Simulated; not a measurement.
C3H6BFSi (`C=C1[SiH2]CB1F`) at its PBE0-D4/def2-TZVP geometry, where that method's forces vanish. Total charge 0; spin multiplicity 1.

```json
{"atom": "C1", "x (Å)": "-0.8687", "y (Å)": "1.0611", "z (Å)": "-1.6694"}
{"atom": "C2", "x (Å)": "-0.3195", "y (Å)": "0.4497", "z (Å)": "-0.6209"}
{"atom": "Si3", "x (Å)": "1.2798", "y (Å)": "-0.3884", "z (Å)": "-0.0999"}
{"atom": "C4", "x (Å)": "0.2442", "y (Å)": "-0.8646", "z (Å)": "1.4137"}
{"atom": "B5", "x (Å)": "-0.8630", "y (Å)": "0.0871", "z (Å)": "0.8036"}
{"atom": "F6", "x (Å)": "-1.9521", "y (Å)": "0.5503", "z (Å)": "1.4000"}
{"atom": "H7", "x (Å)": "-1.8938", "y (Å)": "1.4277", "z (Å)": "-1.6408"}
{"atom": "H8", "x (Å)": "-0.3373", "y (Å)": "1.2224", "z (Å)": "-2.6050"}
{"atom": "H9", "x (Å)": "2.4011", "y (Å)": "0.5500", "z (Å)": "0.1781"}
{"atom": "H10", "x (Å)": "1.7819", "y (Å)": "-1.5056", "z (Å)": "-0.9468"}
{"atom": "H11", "x (Å)": "0.5918", "y (Å)": "-0.6739", "z (Å)": "2.4294"}
{"atom": "H12", "x (Å)": "-0.0644", "y (Å)": "-1.9158", "z (Å)": "1.3579"}
```

Question: For each bond, give half the difference of the two atoms' forces along it (eV/Å; positive pushes the atoms apart) under PBE-D4, r2SCAN-D4, B3LYP-D4, ωB97M-V in def2-TZVPP. (Best estimate.)

Answer: Computed: 
| bond | length (Å) | PBE-D4 | r2SCAN-D4 | B3LYP-D4 | ωB97M-V |
| --- | --- | --- | --- | --- | --- |
| C1–C2 | 1.332 | 0.31 | 0.16 | 0.09 | -0.05 |
| C1–H7 | 1.089 | 0.04 | -0.05 | -0.07 | -0.06 |
| C1–H8 | 1.088 | 0.01 | -0.06 | -0.07 | -0.04 |
| C2–Si3 | 1.879 | -0.07 | -0.03 | 0.09 | 0.10 |
| C2–B5 | 1.567 | -0.23 | -0.10 | -0.07 | 0.06 |
| Si3–C4 | 1.895 | 0.05 | 0.03 | 0.17 | 0.10 |
| Si3–H9 | 1.488 | 0.06 | -0.02 | -0.13 | -0.14 |
| Si3–H10 | 1.489 | 0.06 | -0.02 | -0.14 | -0.16 |
| C4–B5 | 1.582 | -0.15 | -0.05 | 0.02 | 0.04 |
| C4–H11 | 1.090 | 0.10 | -0.02 | -0.06 | -0.08 |
| C4–H12 | 1.097 | 0.10 | -0.01 | -0.07 | -0.07 |
| B5–F6 | 1.325 | 0.51 | 0.19 | 0.15 | 0.12 |

B3LYP here is the variant with VWN-RPA as its local correlation; programs differ in this.

Wall-clock times of runs on this molecule (12 atoms): PBE-D4/def2-TZVPP single point, 3.2 s; PBE0-D4/def2-TZVPP single point, 3.7 s; B3LYP-D4/def2-TZVPP single point, 6 s; r2SCAN-D4/def2-TZVPP single point, 6 s; wB97M-V/def2-TZVPP single point, 15 s; PBE0-D4/def2-TZVP relaxation, 96 s. They ran on 4 threads of Arm Neoverse V1. The hosts were shared, so the times are rough. The program was a development build.
